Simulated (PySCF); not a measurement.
# Variants of one PySCF input: GeCl

Base input, run as `OMP_NUM_THREADS=1 python input.py` with PySCF 2.14:

```python
from pyscf import gto, scf, mp

mol = gto.M(
    atom='Ge 0 0 0; Cl 0 0 1.917',
    basis='ano-rcc-vdzp',
    charge=0,
    spin=1,
    verbose=3,
)
mf = scf.UHF(mol)
mf = mf.sfx2c1e()
mf.kernel()
mp.MP2(mf, frozen=14).kernel()
mf.dip_moment()
print('orbital energies (hartree):', [e[max(0, n-3):n+3].round(4) for e, n in zip(mf.mo_energy, mol.nelec)])
```

Base result: E(SCF) = -2558.013593 Eh, E(MP2) − E(SCF) = -0.35700 Eh, ⟨S²⟩ = 0.755, μz(SCF) = -0.47 D. The bond length is a typed value, not an optimised one. No search for the lowest solution was made.

Hardware: Intel Xeon 6975P-C, 1 thread, shared host. Wall time 2.8 s, peak memory 0.14 GiB.

Each row names what differs from the base; energies in brackets are changes from the base.

| change | result | wall time (s) |
| --- | --- | --- |
| SCF type: UHF → RHF [runs as restricted open-shell] | E(SCF) = -2558.011918 Eh (+0.0456 eV), E(MP2) − E(SCF) = -0.35754 Eh, μz(SCF) = -0.48 D | 2.7 |
| cycle limit: 50 → 2 [unsound on purpose] | not converged: SCF | 2.6 |
| PCM solvent, dielectric constant: none → 4.71; step after the SCF: mp2 → analyze | E(SCF) = -2558.015404 Eh (-0.0493 eV), ⟨S²⟩ = 0.755, μz(SCF) = -0.58 D | 6 |
| smearing width (hartree): none → 0.05; step after the SCF: mp2 → none [smearing does not keep the typed spin] | E(SCF) = -2557.895205 Eh (+3.2215 eV), μz(SCF) = -0.29 D | 2.5 |
| spin (2S): 1 → 2 [unsound on purpose] | stops with RuntimeError (Electron number 49 and spin 2 are not consistent) | 0.51 |
| spin (2S): 1 → 5 [a high spin state] | E(SCF) = -2557.614664 Eh (+10.8554 eV), E(MP2) − E(SCF) = -0.30917 Eh, ⟨S²⟩ = 8.760, μz(SCF) = 2.61 D | 2.6 |
| PCM solvent, dielectric constant: none → 78.36; step after the SCF: mp2 → analyze | E(SCF) = -2558.015883 Eh (-0.0623 eV), ⟨S²⟩ = 0.755, μz(SCF) = -0.61 D | 5.9 |
| SCF type: UHF → ROHF | E(SCF) = -2558.011918 Eh (+0.0456 eV), E(MP2) − E(SCF) = -0.35754 Eh, μz(SCF) = -0.48 D | 2.6 |
| spin (2S): 1 → 3 [a high spin state] | E(SCF) = -2557.921847 Eh (+2.4965 eV), E(MP2) − E(SCF) = -0.33774 Eh, ⟨S²⟩ = 3.754, μz(SCF) = -1.40 D | 2.7 |
| density fitting: none → def2-universal-jkfit | E(SCF) = -2558.014254 Eh (-0.0180 eV), E(MP2) − E(SCF) = -0.35700 Eh, ⟨S²⟩ = 0.755, μz(SCF) = -0.47 D | 0.85 |
| geometry: bond 1.917 → bond 5.751 | not converged: SCF | 2.5 |
| second-order solver: off → on | E(SCF) = -2558.013593 Eh (+0.0000 eV), E(MP2) − E(SCF) = -0.35700 Eh, ⟨S²⟩ = 0.755, μz(SCF) = -0.47 D | 2.5 |
| frozen orbitals: 14 → 0 | E(SCF) = -2558.013593 Eh (+0.0000 eV), E(MP2) − E(SCF) = -0.42919 Eh, ⟨S²⟩ = 0.755, μz(SCF) = -0.47 D | 2.7 |
| electric field along z (a.u.): none → 0.001 | E(SCF) = -2558.013430 Eh (+0.0044 eV), E(MP2) − E(SCF) = -0.35699 Eh, ⟨S²⟩ = 0.755, μz(SCF) = -0.36 D | 2.7 |
| basis set: ano-rcc-vdzp → def2-svp; spin-free X2C: on → off | E(SCF) = -2534.441486 Eh, E(MP2) − E(SCF) = -0.32152 Eh, ⟨S²⟩ = 0.764, μz(SCF) = -0.08 D | 0.73 |
| density fitting: none → auto | E(SCF) = -2558.013541 Eh (+0.0014 eV), E(MP2) − E(SCF) = -0.35700 Eh, ⟨S²⟩ = 0.755, μz(SCF) = -0.47 D | 0.94 |
| basis set: ano-rcc-vdzp → x2c-svpall | E(SCF) = -2557.472387 Eh (+14.7270 eV), E(MP2) − E(SCF) = -0.32610 Eh, ⟨S²⟩ = 0.763, μz(SCF) = -0.20 D | 0.84 |
| geometry: bond 1.917 → bond 2.147 | E(SCF) = -2558.045526 Eh (-0.8689 eV), E(MP2) − E(SCF) = -0.35552 Eh, ⟨S²⟩ = 0.754, μz(SCF) = -2.25 D | 2.7 |

**Question.** Order these changes by how far they move the SCF energy from the base, largest first: (1) PCM solvent, dielectric constant: none → 4.71; step after the SCF: mp2 → analyze; (2) PCM solvent, dielectric constant: none → 78.36; step after the SCF: mp2 → analyze; (3) SCF type: UHF → RHF; (4) geometry: bond 1.917 → bond 2.147.

**Answer.** (4) -0.8689 eV, (2) -0.0623 eV, (1) -0.0493 eV, (3) +0.0456 eV.
